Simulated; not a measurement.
Species: Fl I. Configuration: [Rn] 5f14 6d10 7s2 7p1.5 6f0.5 (fractional occupations, a model configuration). All-electron calculation, Dirac Kohn-Sham, LDA (Slater exchange, Perdew-Wang correlation), spin-unpolarised, spherical densities, finite nucleus; open shells are shared between the two j in proportion to 2j + 1; Fermi nuclear charge, rms radius 6.1 fm (estimated from 0.836 A^(1/3) + 0.57 fm). Program: a radial shooting solver on a logarithmic mesh with Libxc functionals.

Spin-orbit splittings of the eigenvalues, e(l+1/2) - e(l-1/2), with zeta = 2 splitting/(2l+1) and mean radii in bohr:

| shell | occ. | splitting (eV) | zeta (eV) | <r> j=l-1/2 | <r> j=l+1/2 |
|---|---|---|---|---|---|
| 2p | 6 | 12000 | 8000 | 0.02993 | 0.04370 |
| 3p | 6 | 2910 | 1940 | 0.09527 | 0.1198 |
| 3d | 10 | 485.7 | 194.3 | 0.1020 | 0.1086 |
| 4p | 6 | 833.9 | 556.0 | 0.2170 | 0.2617 |
| 4d | 10 | 132.0 | 52.79 | 0.2528 | 0.2645 |
| 4f | 14 | 39.07 | 11.16 | 0.2434 | 0.2489 |
| 5p | 6 | 242.9 | 161.9 | 0.4433 | 0.5303 |
| 5d | 10 | 33.92 | 13.57 | 0.5584 | 0.5839 |
| 5f | 14 | 7.387 | 2.111 | 0.6668 | 0.6827 |
| 6p | 6 | 52.82 | 35.21 | 0.9393 | 1.166 |
| 6d | 10 | 4.366 | 1.747 | 1.484 | 1.597 |
| 6f | 0.5 | 6.159e-07 | 1.760e-07 | 26.89 | 26.89 |
| 7p | 1.5 | 4.581 | 3.054 | 2.628 | 3.620 |
| 7d | 0 | 0.02822 | 0.01129 | 13.13 | 15.17 |
| 7f | 0 | 1.388e-06 | 3.965e-07 | 39.79 | 39.79 |

Time and hardware: the calculation behind this took 0.33 s on one thread (processor not recorded).
